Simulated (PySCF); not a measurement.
Computed shifts of a molecule C3H7BO2, PBE/pcSseg-1 (PySCF), GIAO, gas phase, equivalent atoms averaged, in ppm (number of nuclei): ¹³C: 89.9 (1), 69.8 (1), 5.3 (1). ¹H: 5.31 (1), 4.93 (1), 4.30 (1), 0.97 (3), 0.62 (1). References: ¹³C against TMS (σ = 182.0 ppm); ¹¹B against BF3 (σ = 83.9 ppm); ¹⁷O against H2O (σ = 334.3 ppm); ¹H against TMS (σ = 31.49 ppm), references at their B3LYP-D3(BJ)/def2-TZVP geometries, non-relativistic. The structure is a stationary point at B3LYP-D3(BJ)/def2-SVP. One conformer was computed; it need not be the lowest.

Problem. Which molecule gave these data?
A. C=COB(C)O
B. CB1OC[C@H]1O
C. CB(O)CC=O
D. CB(O)C(C)=O

Solution. B, CB1OC[C@H]1O
